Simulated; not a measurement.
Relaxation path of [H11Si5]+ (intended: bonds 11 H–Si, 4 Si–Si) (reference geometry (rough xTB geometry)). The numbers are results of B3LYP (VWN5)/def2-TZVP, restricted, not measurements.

```xyz
16

Si    -1.1252    -0.0233     2.0127
Si     0.0297    -0.0186    -0.0167
Si    -0.0335     2.2873    -0.6958
Si    -1.2333    -1.4298    -1.5062
Si     2.2238    -0.8440     0.5256
H     -0.8050     0.6532     3.2794
H     -2.3765    -0.6870     2.4069
H      0.6087     3.1261     0.3113
H      0.6551     2.3931    -1.9773
H     -1.4385     2.6700    -0.8289
H     -0.4435    -1.6085    -2.7194
H     -1.4975    -2.7155    -0.8687
H     -2.4980    -0.7675    -1.8179
H      2.3646    -0.9064     1.9802
H      2.3490    -2.1831    -0.0405
H      3.2203     0.0540    -0.0446
```
Charge +1, spin multiplicity 1.

Energy above the end point at the optimiser's evaluations (trial steps that it rejected included):

(evaluation, kcal/mol): (1, 16.55); (2, 13.37); (4, 12.92); (5, 12.78); (6, 12.70); (8, 12.54); (9, 12.68); (10, 12.38); (11, 12.23); (13, 11.97); (14, 11.71); (15, 11.17); (17, 10.72); (18, 10.52); (19, 10.28); (21, 9.91); (22, 9.36); (23, 9.19); (25, 7.48); (26, 5.94); (27, 3.36); (29, 0.87); (30, 0.73); (31, 0.34); (32, 0.06); (34, 0.01); (35, 0.00); (36, 0.00); (38, 0.00); (39, 0.00)

Distances along the way (Å):

```
evaluation  Si2–Si3  Si1–Si3  Si2–H9
----------  -------  -------  ------
1              2.40     3.72    3.17
8              2.42     3.58    3.08
16             2.50     3.00    3.00
23             3.10     2.41    2.69
31             2.72     2.33    1.69
39             2.72     2.32    1.69
```

Outcome: it rearranges (lost Si2–Si3; formed Si1–Si3, Si2–H9); minimum (Cs).
